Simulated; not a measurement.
Reactions of C3H8Si2, SMILES `C[SiH2]C1=C[SiH2]1`.

Isolated molecules relaxed with PBE0-D4/def2-TZVP; ΔE leaves out vibrations. CCSD(T)/CBS is the MP2 limit (def2-TZVPP, def2-QZVPP) plus CCSD(T) − MP2 in def2-TZVPP, frozen cores. This one scheme is used for every species. DFT in def2-TZVPP. For Ge outer-core shells are correlated without core-valence functions, which leaves a few kJ/mol of doubt a bond. Scalar relativity is left out up to krypton. One conformer a species, not always the lowest.

```tsv
reaction	CCSD(T)/CBS(def2) (kJ/mol)
`C[SiH2]C1=C[SiH2]1` → `C#CC([SiH3])[SiH3]`	43
`C[SiH2]C1=C[SiH2]1` + `SS` → `CSS` + `[SiH3]C1=C[SiH2]1`	41
`C[SiH2]C1=C[SiH2]1` + `[NH2][GeH3]` → `[GeH3][NH]C1=C[SiH2]1` + `C[SiH3]`	?
`C[SiH2]C1=C[SiH2]1` + `CCO` → `CCO[SiH2]C` + `C1=C[SiH2]1`	-71
```

(1) Fill in the missing values. (An estimate is asked.)

Largest T1 diagnostic: 0.013, for `[SiH3]C1=C[SiH2]1`.

## Answers

(1) Computed: `C[SiH2]C1=C[SiH2]1` + `[NH2][GeH3]` → `[GeH3][NH]C1=C[SiH2]1` + `C[SiH3]`: +38.0 kJ/mol.

Wall times of runs on species here: PBE0-D4/def2-TZVP vibrational analysis (8 runs), 11 s to 4 min each. They ran on 2 to 4 threads of Arm Neoverse V2 or Intel Xeon at 2.7 GHz (where recorded). Some shared hosts; development build.
